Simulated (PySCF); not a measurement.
Start geometry of `N[SiH2][CH2][GeH3]` from GFN2-xTB (Å):
```
atom  x, y, z in Å
N1    -1.641    0.784   -0.307
Si2   -1.181   -0.845   -0.228
C3     0.673   -0.855   -0.571
Ge4    1.668    0.708    0.157
H5    -1.345    1.358   -1.101
H6    -2.623    1.045   -0.104
H7    -1.811   -1.753   -1.191
H8    -1.474   -1.255    1.136
H9     0.882   -0.904   -1.614
H10    1.116   -1.757   -0.115
H11    1.371    0.919    1.625
H12    3.129    0.556    0.002
H13    1.241    1.981   -0.561
```

Problem. What comes out of this run: PySCF, PBE0-D3(BJ)/def2-SVP geometry optimisation, gas phase?

Solution. 
```
atom  x, y, z in Å
N1    -1.718    0.785   -0.324
Si2   -1.105   -0.836   -0.211
C3     0.721   -0.813   -0.637
Ge4    1.653    0.726    0.143
H5    -1.691    1.279   -1.209
H6    -2.546    1.042    0.201
H7    -1.799   -1.844   -1.086
H8    -1.316   -1.256    1.208
H9     0.861   -0.786   -1.730
H10    1.196   -1.743   -0.283
H11    1.232    0.928    1.611
H12    3.179    0.490    0.100
H13    1.339    2.004   -0.656
```

The energy falls by 0.206 eV over 10 energy and gradient evaluations, the largest force component goes from 0.0361 to 3.4e-04 Eh/bohr, and the atoms move by 0.166 Å rms after alignment. The bond that changes most is Ge4–H12 (ends: germanium bonded to C and 3 H; Ge–H hydrogen), which lengthens by 0.068 Å. Bonds longer at the end by more than 0.005 Å: 7 of 12; shorter: 4. Among the angles that change most is H5–N1–H6, from 106.6° to 110.5°. Among the dihedrals that turn most is H6–N1–Si2–H8, from -59° to -37°. Rotational constants go from 7269, 1581, 1379 to 6961, 1606, 1398 MHz. The orientation of the end geometry is arbitrary; only internal coordinates are fixed.

The run used 123 basis functions and 60 SCF cycles in all. On one thread of an Arm Neoverse V2 (shared host), this took 65 s wall and 0.51 GiB of memory at its peak.

No frequency check. The numbers are those of one conformer.
